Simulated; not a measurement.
Question: Species: Ac. Configuration: [Rn] 6d1 7s2 (the NIST ground configuration). Calculated with a radial shooting solver on a logarithmic mesh with Libxc functionals: scalar-relativistic Kohn-Sham, PBE, spin-polarised, spherical densities, finite nucleus; open shells are filled with parallel spins first (spin-orbit coupling, left out, can overturn this in heavy ions); Fermi nuclear charge, rms radius 5.6697 fm; hard spherical wall at 5 bohr. Some entries of the table are withheld. Estimate them.

orbital  occ.  eigenvalue (Ry)  <r> (bohr)  <1/r> (bohr^-1)
1s down     1        -7863.120     0.01433            115.7
1s up       1        -7863.120     0.01433            115.7
2s up       1        -1451.398     0.06021            27.25
2s down     1        -1451.397     0.06021            27.25
2p up       3        -1219.514     0.05562            23.16
2p down     3        -1219.513     0.05562            23.16
3s up       1        -361.6088      0.1553            10.07
3s down     1        -361.6084      0.1553            10.07
3p up       3        -296.6290      0.1588            8.909
3p down     3        -296.6286      0.1588            8.909
3d up       5        -237.1717      0.1442            8.297
3d down     5        -237.1709      0.1442            8.297
4s up       1        -89.50055      0.3378            4.380
4s down     1        -89.49962      0.3378            4.380
4p up       3        -68.23518      0.3625            3.884
4p down     3        -68.23431      0.3625            3.884
4d up       5        -45.79294      0.3773            3.506
4d down     5        -45.79189      0.3773            3.506
4f up       7        -21.64897      0.3788            3.154
4f down     7        -21.64780      0.3788            3.154
5s up       1        -18.83994      0.7145            1.941
5s down     1        -18.83631      0.7145            1.941
5p up       3        -12.42652      0.8050            1.678
5p down     3        -12.42319      0.8050            1.678
5d up       5         -5.44947      0.9619            1.370
5d down     5         -5.44663      0.9618            1.370
6s up       1         -2.57778       1.616           0.8104
6s down     1         -2.56257       1.610           0.8136
6p up       3         -1.11604       2.002           0.6394
6p down     3         -1.08651       1.992           0.6436
6d up       1              (1)       2.701           0.4505
7s up       1          0.27490       3.058           0.4159
6d down     0              (2)       2.698           0.4517
7s down     1          0.31614       3.064           0.4140
7p up       0          0.87893         (3)           0.4287
7p down     0          0.91309         (4)           0.4264
7d up       0          1.98818       2.968           0.4766
7d down     0          2.01745       2.969           0.4769

Answer: 
(1) 6d up eigenvalue (Ry): 0.24180
(2) 6d down eigenvalue (Ry): 0.28600
(3) 7p up <r> (bohr): 3.118
(4) 7p down <r> (bohr): 3.127

Timing: the calculation behind this needed 0.33 s of wall time on one thread (processor not recorded).
